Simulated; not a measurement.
`CC(C)(C)CS` + `[CH3][GeH]([NH2])[F]` → `[CH3][GeH]([F])[NH]C(C)(C)C` + CH₃SH  (substitution at a C–C bond)

Calculated with an electronic-structure code (gas phase, PBE0-D4/def2-TZVP geometries, no zero-point term in ΔE). CBS: MP2 limit from def2 TZ/QZ plus the TZ coupled-cluster correction, frozen cores. This one scheme is used for every species. Functionals use def2-TZVPP. B3LYP here is the variant with VWN-RPA as its local correlation; programs differ in this. For Ge outer-core shells are correlated without core-valence functions, which leaves a few kJ/mol of doubt a bond. Scalar relativity is left out up to krypton. Each species was taken in one conformer, which may not be the lowest.

(1) Is it downhill or uphill in electronic energy at CCSD(T)/CBS, and by how much? (Best estimate.)

(2) What do these levels give: revPBE-D4, PBE0-D4, BHLYP-D4, PBE-QIDH, revPBE, PBE0, B3LYP, LC-ωPBE, CCSD(T)/def2-SVP, CCSD/def2-TZVPP, CCSD(T)/def2-TZVPP, HF/CBS(def2)? (Estimate.)

Largest T1 diagnostic among the species: 0.011.

## Answers

(1) Computed: Uphill: ΔE = +0.29 eV.

(2) The calculation gave: revPBE-D4 0.27, PBE0-D4 0.29, BHLYP-D4 0.25, PBE-QIDH 0.32, revPBE 0.29, PBE0 0.30, B3LYP 0.26, LC-ωPBE 0.29, CCSD(T)/def2-SVP 0.21, CCSD/def2-TZVPP 0.28, CCSD(T)/def2-TZVPP 0.28, HF/CBS(def2) 0.24 eV.

In def2-TZVPP, CCSD(T) changes the Hartree–Fock value by +0.04 eV (the triples alone add +0.00 eV) and MP2 changes it by +0.09 eV. Leaving LDA and LC-ωPBE aside and taking each functional with its dispersion term where it has one, the values, not all of them listed here, spread over 0.09 eV, from BLYP-D4 to PBE-QIDH. At CCSD(T), def2-SVP lies −0.08 eV from the extrapolated value and def2-TZVPP −0.01 eV.

Wall-clock times of runs on species here (6 to 22 atoms): BLYP-D4/def2-TZVPP single point (4 runs), 0.3 to 6.5 s each on 2 to 6 threads, plus one NVIDIA H100 GPU for 2 of the runs; PBE0-D4/def2-TZVP vibrational analysis (2 runs), 7.5 s to 1.8 min each on 4 threads. They ran on various AMD EPYC, Arm Neoverse and Intel Xeon processors (where recorded). Some hosts and some GPUs were shared with other jobs. The program was a development build.
